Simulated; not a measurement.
Born–Oppenheimer molecular dynamics of F₃GeH₃O (8 atoms, charge 0, multiplicity 1). It starts at the highest image of a converged band, a first-order saddle point between two minima.

Computed with an electronic-structure code, RKS PBE0-D4/def2-SVP.

```
ensemble                      : NVE (velocity Verlet)
time step                     : 0.5 fs
steps asked                   : 200
starting velocities drawn for : 300 K
seed                          : 4664
```

Frames 5 fs apart, positions in Å.

Velocities at 5 fs (Å/ps):

```
Ge -0.26 0.95 1.96
O -2.65 1.89 -4.04
H -17.36 -10.82 -5.74
F 0.01 -1.91 -4.49
H -6.89 2.94 13.29
F -0.03 1.25 -2.44
F 4.34 -4.18 1.99
H 3.12 0.81 8.21
```

```xyz
8
Properties=species:S:1:pos:R:3 time_fs=5 energy_less_start_eV=0.082 T=194
Ge 0.120 -0.101 0.031
O -0.029 -0.123 1.928
H -0.946 -0.147 2.275
F 1.680 0.235 -0.649
H -0.663 1.193 -0.100
F -0.870 -1.227 -0.850
F 1.005 -1.745 0.854
H 0.519 -1.071 1.772
8
Properties=species:S:1:pos:R:3 time_fs=10 energy_less_start_eV=0.131 T=132
Ge 0.119 -0.098 0.039
O -0.048 -0.114 1.914
H -0.940 -0.205 2.225
F 1.677 0.226 -0.670
H -0.691 1.221 -0.061
F -0.869 -1.219 -0.860
F 1.024 -1.761 0.865
H 0.541 -1.140 1.816
8
Properties=species:S:1:pos:R:3 time_fs=15 energy_less_start_eV=0.059 T=225
Ge 0.119 -0.095 0.043
O -0.058 -0.114 1.910
H -0.991 -0.253 2.212
F 1.666 0.216 -0.686
H -0.665 1.219 -0.088
F -0.864 -1.207 -0.866
F 1.036 -1.765 0.881
H 0.582 -1.239 1.728
8
Properties=species:S:1:pos:R:3 time_fs=20 energy_less_start_eV=0.071 T=209
Ge 0.119 -0.091 0.045
O -0.070 -0.125 1.911
H -0.973 -0.241 2.173
F 1.649 0.205 -0.698
H -0.609 1.225 -0.186
F -0.855 -1.194 -0.867
F 1.049 -1.769 0.898
H 0.654 -1.341 1.633
8
Properties=species:S:1:pos:R:3 time_fs=25 energy_less_start_eV=0.078 T=201
Ge 0.116 -0.083 0.046
O -0.077 -0.140 1.906
H -1.026 -0.187 2.154
F 1.633 0.190 -0.705
H -0.564 1.270 -0.311
F -0.842 -1.183 -0.864
F 1.071 -1.786 0.901
H 0.651 -1.360 1.815
8
Properties=species:S:1:pos:R:3 time_fs=30 energy_less_start_eV=-0.012 T=314
Ge 0.111 -0.072 0.046
O -0.088 -0.160 1.898
H -1.022 -0.086 2.142
F 1.621 0.172 -0.709
H -0.520 1.270 -0.367
F -0.831 -1.178 -0.858
F 1.091 -1.802 0.918
H 0.725 -1.419 1.670
8
Properties=species:S:1:pos:R:3 time_fs=35 energy_less_start_eV=-0.069 T=389
Ge 0.104 -0.056 0.046
O -0.101 -0.177 1.879
H -0.998 0.032 2.145
F 1.620 0.150 -0.711
H -0.518 1.272 -0.342
F -0.821 -1.181 -0.851
F 1.123 -1.831 0.922
H 0.674 -1.397 1.762
8
Properties=species:S:1:pos:R:3 time_fs=40 energy_less_start_eV=-0.231 T=595
Ge 0.095 -0.038 0.046
O -0.112 -0.193 1.851
H -0.969 0.165 2.182
F 1.626 0.127 -0.711
H -0.579 1.327 -0.258
F -0.814 -1.191 -0.843
F 1.152 -1.856 0.934
H 0.700 -1.492 1.675
8
Properties=species:S:1:pos:R:3 time_fs=45 energy_less_start_eV=-0.219 T=583
Ge 0.085 -0.018 0.046
O -0.126 -0.206 1.819
H -0.855 0.271 2.186
F 1.636 0.102 -0.707
H -0.625 1.334 -0.154
F -0.807 -1.204 -0.833
F 1.187 -1.888 0.940
H 0.645 -1.581 1.737
8
Properties=species:S:1:pos:R:3 time_fs=50 energy_less_start_eV=-0.237 T=603
Ge 0.073 0.004 0.044
O -0.135 -0.224 1.788
H -0.769 0.409 2.196
F 1.642 0.078 -0.697
H -0.641 1.330 -0.105
F -0.800 -1.217 -0.821
F 1.217 -1.920 0.953
H 0.714 -1.702 1.664
8
Properties=species:S:1:pos:R:3 time_fs=55 energy_less_start_eV=-0.172 T=523
Ge 0.062 0.025 0.040
O -0.145 -0.242 1.766
H -0.614 0.494 2.163
F 1.642 0.056 -0.682
H -0.648 1.387 -0.158
F -0.790 -1.227 -0.806
F 1.254 -1.959 0.955
H 0.680 -1.764 1.776
8
Properties=species:S:1:pos:R:3 time_fs=60 energy_less_start_eV=-0.187 T=546
Ge 0.050 0.046 0.032
O -0.154 -0.259 1.753
H -0.471 0.554 2.166
F 1.635 0.037 -0.661
H -0.601 1.407 -0.274
F -0.779 -1.231 -0.788
F 1.284 -2.001 0.970
H 0.813 -1.835 1.668
```

Of the whole run (100 fs, mean temperature of the second half 636 K): The conserved energy stayed within 0.47 meV per atom of its start (net change 0.04 meV per atom), so the integration is sound. The kinetic energy rose, since the run started high on the potential surface and went downhill. It ends in pieces (F2GeH2O + FH), so much of that is their flight and rotation, not heat. A run of 0.1 ps of so small a system gives no equilibrium averages. The orbitals stay closed-shell, which can raise the energy where a bond breaks towards radicals; this wasn't checked here.

The run took 8.9 min on 2 threads of Arm Neoverse V1 (shared host), peak memory 0.24 GiB.
